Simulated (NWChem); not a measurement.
```csv
,SMILES,formula,geometry optimised at
A,F[Si](N)(F)F,SiNH2F3,PBE0/def2-SVP
B,[Sr],Sr,none
C,[F][Hf]([NH2])([F])[F],HfNH2F3,PBE0/def2-SVP
D,[NH2][Ge]([F])([F])[F],GeNH2F3,PBE0/def2-SVP
```

Rank by static isotropic polarisability, lowest first, as NWChem gives it at CAM-B3LYP/def2-SVPD; def2 core potentials past Kr. Flexible species stand in one conformer each, which need not be the lowest.

A (31.2 bohr³), D (35.3 bohr³), C (44.5 bohr³), B (187.2 bohr³)
